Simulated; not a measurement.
Reactions of C2H4FGeNO (`[CH3][GeH]([F])[N]=C=O`).

Calculated with an electronic-structure code (gas phase, PBE0-D4/def2-TZVP geometries, no zero-point term in ΔE). CCSD(T)/CBS is the MP2 limit (def2-TZVPP, def2-QZVPP) plus CCSD(T) − MP2 in def2-TZVPP, frozen cores. This one scheme is used for every species. Elements past krypton have def2 core potentials. For Br, Ga, Ge, Se, Sn outer-core shells are correlated without core-valence functions, which leaves a few kJ/mol of doubt a bond. Scalar relativity is left out up to krypton. One conformer a species, not always the lowest.

| reaction | HF/CBS(def2) (kJ/mol) | CCSD(T)/CBS(def2) (kJ/mol) |
| --- | --- | --- |
| `[CH3][GeH]([F])[N]=C=O` + HBr → `[CH3][GeH]([F])[Br]` + `N=C=O` | -25 | -30 |
| `[CH3][GeH]([F])[N]=C=O` + `[Cl][AlH][Cl]` → `[CH3][GeH]([F])[Cl]` + `O=C=[N][AlH][Cl]` | -11 | -6 |
| `[CH3][GeH]([F])[N]=C=O` + `[F][SnH]([F])[F]` → `[CH3][GeH]([F])[F]` + `O=C=[N][SnH]([F])[F]` | -17 | -12 |
| `[CH3][GeH]([F])[N]=C=O` + `Cl[Si](Cl)(Cl)[SeH]` → `[CH3][GeH]([F])[SeH]` + `O=C=N[Si](Cl)(Cl)Cl` | -47 | -38 |
| `[CH3][GeH]([F])[N]=C=O` + `[F][Ge]([F])([F])[GeH3]` → `[CH3][GeH]([F])[GeH3]` + `O=C=[N][Ge]([F])([F])[F]` | 34 | 38 |
| `[CH3][GeH]([F])[N]=C=O` + `N[SiH2]F` → `[CH3][GeH]([NH2])[F]` + `O=C=N[SiH2]F` | 6 | 5 |
| `[CH3][GeH]([F])[N]=C=O` + HCl → `[CH3][GeH]([F])[Cl]` + `N=C=O` | -20 | -23 |
| `[CH3][GeH]([F])[N]=C=O` + `[SH][GaH][Cl]` → `[CH3][GeH]([F])[SH]` + `O=C=[N][GaH][Cl]` | 16 | 14 |
| `[CH3][GeH]([F])[N]=C=O` + `CCO[SiH](C)F` → `CC[O][GeH]([CH3])[F]` + `C[SiH](F)N=C=O` | 21 | 17 |
| `[CH3][GeH]([F])[N]=C=O` + `C#[C][GeH2][Cl]` → `O=C=[N][GeH]([F])[Cl]` + `C#[C][GeH2][CH3]` | 13 | 10 |

Largest T1 diagnostic: 0.018, for `N=C=O`.

Wall times of runs on species here (2 to 15 atoms): PBE0-D4/def2-TZVPP single point (29 runs), 0.2 to 6 s each on 2 to 4 threads, plus one NVIDIA H100 GPU for 2 of the runs; PBE0-D4/def2-TZVP vibrational analysis (26 runs), 1.5 s to 3.6 min each on 2 to 4 threads, plus one NVIDIA H100 GPU for one of the runs. They ran on various AMD EPYC, Arm Neoverse and Intel Xeon processors (where recorded). Some hosts and some GPUs were shared, so the times are rough. The program was a development build.
